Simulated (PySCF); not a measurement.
Estimate the missing entries of this data sheet.

Species: C₄H₁₁ClSi₂.
Numbering: `[CH3:1][Si@@H:2]1[SiH2:3][CH2:4][CH2:5][C@H:6]1[Cl:7]` (hydrogens: H8, H9, H10 on C1; H11 on Si2; H12, H13 on Si3; H14, H15 on C4; H16, H17 on C5; H18 on C6)

```json
{"property": "point group of the GFN2-xTB geometry", "level": "GFN2-xTB", "value": "C1"}
{"property": "rotational constants A, B, C of the GFN2-xTB geometry", "level": "GFN2-xTB", "value": "?"}
{"property": "dipole moment", "level": "CAM-B3LYP/def2-SVPD", "value": "2.29 D"}
{"property": "HOMO energy", "level": "CAM-B3LYP/def2-SVPD", "value": "-8.78 eV"}
{"property": "LUMO energy", "level": "CAM-B3LYP/def2-SVPD", "value": "?"}
{"property": "lowest singlet excitation", "level": "TDDFT CAM-B3LYP/def2-SVPD", "value": "6.34 eV (196 nm, f = 0.004)"}
{"property": "strongest line among the 8 lowest singlet transitions", "level": "TDDFT CAM-B3LYP/def2-SVPD", "value": "S8 at 7.65 eV (162 nm, f = 0.109)"}
{"property": "lowest triplet excitation (Tamm–Dancoff)", "level": "TDA CAM-B3LYP/def2-SVPD", "value": "5.76 eV"}
{"property": "static isotropic polarisability", "level": "CAM-B3LYP/def2-SVPD", "value": "?"}
{"property": "electronic spatial extent ⟨r²⟩ about the centre of nuclear charge", "level": "CAM-B3LYP/def2-SVPD", "value": "?"}
```

Electronic properties: PySCF, gas phase, density fitting.

**Question.** What is the LUMO energy?

**Answer.** 0.83 eV.

**Question.** The static isotropic polarisability?

**Answer.** 112.8 au.

**Question.** Give the electronic spatial extent ⟨r²⟩ about the centre of nuclear charge.

**Answer.** 1417 bohr².

**Question.** What are the rotational constants A, B, C of the GFN2-xTB geometry?

**Answer.** 1.683, 1.261, 0.926 GHz.

The vertical singlet–triplet gap S1 − T1 is 0.58 eV (TDDFT singlet less Tamm–Dancoff triplet; S1: HOMO→LUMO, weight 0.71; T1: HOMO→LUMO, weight 0.57). With B = h/(8π²I), that is 505.379 GHz u Å² over I, the principal moments of inertia are 300.3, 400.8 and 545.7 u Å² (most abundant isotopes). In wavenumbers S1 is 51100 cm⁻¹ (1 eV = 8065.54 cm⁻¹). The rotational constants make it an asymmetric top with κ = (2B − A − C)/(A − C) = -0.11, nearer the prolate limit (−1). The principal polarisabilities are 101.6, 116.5 and 120.2 au; their mean is the isotropic value.

One conformer stands for the species.

Time and hardware: the TDDFT CAM-B3LYP/def2-SVPD run behind this (18 atoms in its input) took 2.1 min of wall time on one thread of AMD EPYC, with a peak memory of 1.1 GiB. The host was shared with other jobs.
